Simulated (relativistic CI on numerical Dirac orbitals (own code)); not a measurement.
**Line list: Electric-dipole lines, Og CXVII**

Computed by Dirac-Coulomb-Breit CI, orbitals from a KLI potential per configuration, QED by a radiative potential, unscaled Slater integrals (own radial code, finite nucleus).

Configurations in the expansion: 1s2, 1s 2s, 1s 2p, 1s 3s, 1s 3p, 1s 3d, 1s 4s, 1s 4p, 1s 4d, 1s 4f, 1s 5s, 1s 5p, 1s 5d, 1s 5f, 1s 5g, 1s 6s, 1s 6p, 1s 6d, 2s2. Levels of other configurations are missing.

```csv
λ vac (Å),Lower,Upper,A (s⁻¹),log gf,S velocity/length
0.2857,1s 2p 3P°_1 [2],1s 3d 3D_2 [12],1.32e+16,-0.09,1.00
0.2881,1s 2p 3P°_0 [4],1s 3d 3D_1 [14],8.76e+15,-0.49,1.00
0.3243,1s 2s 3S_1 [3],1s 3p 3P°_1 [8],5.85e+15,-0.56,1.00
0.3356,1s 2p 3P°_2 [6],1s 4d 3D_3 [27],3.88e+15,-0.34,1.00
0.4464,1s 2p 3P°_2 [6],1s 3d 3D_3 [16],1.17e+16,0.39,1.00
0.4476,1s 2p 1P°_1 [7],1s 3d 1D_2 [17],1.05e+16,0.20,1.00
0.5646,1s 2p 3P°_2 [6],1s 3s 3S_1 [9],2.74e+15,-0.41,1.01
0.7582,1s 2s 3S_1 [3],1s 2p 3P°_2 [6],1.95e+15,-0.08,1.00
0.8588,1s 3d 3D_2 [12],1s 5f 3F°_3 [40],9.26e+14,-0.14,1.00
0.9136,1s 3d 3D_3 [16],1s 5f 3F°_4 [45],8.55e+14,-0.02,1.00
0.9141,1s 3d 1D_2 [17],1s 5f 1F°_3 [47],8.14e+14,-0.15,1.00
1.2238,1s 3d 3D_2 [12],1s 4f 3F°_3 [26],2.63e+15,0.62,1.00
1.2239,1s 3p 3P°_2 [13],1s 4d 3D_3 [27],1.27e+15,0.30,1.00
1.2255,1s 3d 3D_1 [14],1s 4f 3F°_2 [28],2.37e+15,0.43,1.00
1.2266,1s 3p 1P°_1 [15],1s 4d 1D_2 [29],1.15e+15,0.11,1.00
1.3252,1s 3d 3D_3 [16],1s 4f 3F°_4 [30],2.56e+15,0.78,1.00
1.3262,1s 3d 1D_2 [17],1s 4f 1F°_3 [31],2.43e+15,0.65,1.00
1.6044,1s 3p 3P°_2 [13],1s 4s 3S_1 [19],7.29e+14,-0.07,1.01
2.5141,1s 3p 3P°_1 [8],1s 3d 3D_2 [12],2.48e+14,0.07,1.00
2.5554,1s 3s 3S_1 [9],1s 3p 3P°_2 [13],3.20e+14,0.20,1.01
2.6236,1s 3s 1S_0 [11],1s 3p 1P°_1 [15],1.99e+14,-0.21,1.02
2.6274,1s 4p 3P°_2 [23],1s 5d 3D_3 [41],2.54e+14,0.27,1.00
2.6275,1s 4d 3D_2 [22],1s 5f 3F°_3 [40],4.61e+14,0.52,1.00
2.6308,1s 4d 3D_1 [24],1s 5f 3F°_2 [42],4.15e+14,0.33,1.00
2.6328,1s 4p 1P°_1 [25],1s 5d 1D_2 [43],2.30e+14,0.08,1.00
2.8155,1s 4f 3F°_3 [26],1s 5g 3G_4 [44],7.99e+14,0.93,1.00
2.8159,1s 4d 3D_3 [27],1s 5f 3F°_4 [45],4.83e+14,0.71,1.00
2.8168,1s 4f 3F°_2 [28],1s 5g 3G_3 [46],7.61e+14,0.80,1.00
2.8178,1s 4d 1D_2 [29],1s 5f 1F°_3 [47],4.60e+14,0.58,1.00
2.9026,1s 4f 3F°_4 [30],1s 5g 3G_5 [48],7.94e+14,1.04,1.00
2.9034,1s 4f 1F°_3 [31],1s 5g 1G_4 [49],7.72e+14,0.94,1.00
3.5280,1s 4p 3P°_2 [23],1s 5s 3S_1 [34],2.34e+14,0.12,1.00
4.8436,1s 5p 3P°_2 [37],1s 6d 3D_3 [58],7.30e+13,0.25,1.00
6.1279,1s 4p 3P°_1 [18],1s 4d 3D_2 [22],7.29e+13,0.31,1.01
6.2116,1s 4p 3P°_0 [20],1s 4d 3D_1 [24],4.68e+13,-0.09,1.01
6.2316,1s 4s 3S_1 [19],1s 4p 3P°_2 [23],7.66e+13,0.35,1.01
6.3845,1s 4s 1S_0 [21],1s 4p 1P°_1 [25],4.79e+13,-0.06,1.02
6.6139,1s 5p 3P°_2 [37],1s 6s 3S_1 [52],9.04e+13,0.25,1.00
6.6476,1s 5d 3D_2 [36],1s 6p 3P°_1 [50],6.07e+13,0.08,1.01
12.280,1s 5p 3P°_1 [32],1s 5d 3D_2 [36],2.48e+13,0.45,1.01
12.439,1s 5p 3P°_0 [33],1s 5d 3D_1 [38],1.59e+13,0.05,1.01
12.489,1s 5s 3S_1 [34],1s 5p 3P°_2 [37],2.45e+13,0.46,1.01
21.664,1s 6p 3P°_1 [50],1s 6d 3D_2 [55],9.91e+12,0.54,1.02
22.030,1s 6s 3S_1 [52],1s 6p 3P°_2 [54],9.55e+12,0.54,1.01
30.036,1s 4p 3P°_2 [23],1s 4d 3D_3 [27],8.75e+11,-0.08,0.97
```

Terms are leading LS components. Brackets give the number of a level in order of energy, since labels repeat. The list gives strong lines, with weight on those to low levels, among the lowest 59 of 60 levels, so that lines to higher ones, which can be the strongest, are missing. Levels whose partners in the same complex of configurations lie outside the list can be far off, and so can their lines. Rates are taken at the computed energies, electric ones in the length gauge. A velocity-to-length ratio far from 1 marks an uncertain rate.

At this charge energies of transitions that change n are usually good to better than 1 %, and those within a shell (Δn = 0) to a few per cent.

Task: From the table, what is the radiative lifetime of 1s 4d 3D_3?

Result: The listed rates from this level add up to about 5.15e+15 s⁻¹, 97 % of its decay; with all channels τ = 1.89e-16 s.

LS names give the leading component of a level, which can be under half, so a name can repeat, a term be missing and a line seem to break the LS rules.

Cost: a run of the calculation behind this took 3 s of wall time on one thread (processor not recorded).
